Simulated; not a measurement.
Reactions of `C[O][Ga]([SH])[SH]`.

Calculated with an electronic-structure code (gas phase, PBE0-D4/def2-TZVP geometries, no zero-point term in ΔE). CBS: MP2 limit from def2 TZ/QZ plus the TZ coupled-cluster correction, frozen cores. This one scheme is used for every species, atoms too. DFT in def2-TZVPP. Open shells (•) are unrestricted, without spin–orbit coupling. Spin–orbit coupling would lower the free atoms: a little for C, O, S; clearly for Ga. For Ga outer-core shells are correlated without core-valence functions, so the limit isn't a true one: a few kJ/mol of doubt a bond, and 10 to 20 or more in all where bonds break to atoms. Scalar relativity is left out up to krypton. One conformer a species, not always the lowest.

```csv
reaction,r2SCAN-D4 (kJ/mol),PBE-D4 (kJ/mol),ωB97X-V (kJ/mol),CCSD(T)/CBS(def2) (kJ/mol)
`C[O][Ga]([SH])[SH]` + H₂ → `C[O][GaH][SH]` + H₂S,71,68,63,70
`C[O][Ga]([SH])[SH]` → C• + Ga• + 5 H• + O• + 2 S•,3356,3388,3353,3346
`C[O][Ga]([SH])[SH]` + NH₃ → `[NH2][Ga]([SH])[SH]` + CH₃OH,23,22,19,18
`C[O][Ga]([SH])[SH]` + H–F → `[F][Ga]([SH])[SH]` + CH₃OH,-34,-31,-35,-24
`C[O][Ga]([SH])[SH]` → `C[O][Ga][SH]`• + `[SH]`•,349,351,366,374
`C[O][Ga]([SH])[SH]` + H₂S → `[SH][Ga]([SH])[SH]` + CH₃OH,-34,-39,-31,-34
`C[O][Ga]([SH])[SH]` + H₂ → `[SH][GaH][SH]` + CH₃OH,36,31,31,35
`C[O][Ga]([SH])[SH]` + `OB(S)Cl` → `CSB(O)Cl` + `[OH][Ga]([SH])[SH]`,-50,-50,-47,-52
`C[O][Ga]([SH])[SH]` → `[CH2]` (triplet) + `[OH][Ga]([SH])[SH]`,358,387,393,377
```

Largest T1 diagnostic: 0.017, for `C[O][Ga][SH]`•.

Wall times of runs on species here (2 to 10 atoms): PBE-D4/def2-TZVPP single point (17 runs), 0.1 to 5.5 s each; PBE0-D4/def2-TZVP vibrational analysis (15 runs), 0.15 s to 2.8 min each. They ran on 2 to 4 threads of various AMD EPYC and Arm Neoverse processors (where recorded). Some hosts were shared with other jobs. The program was a development build.
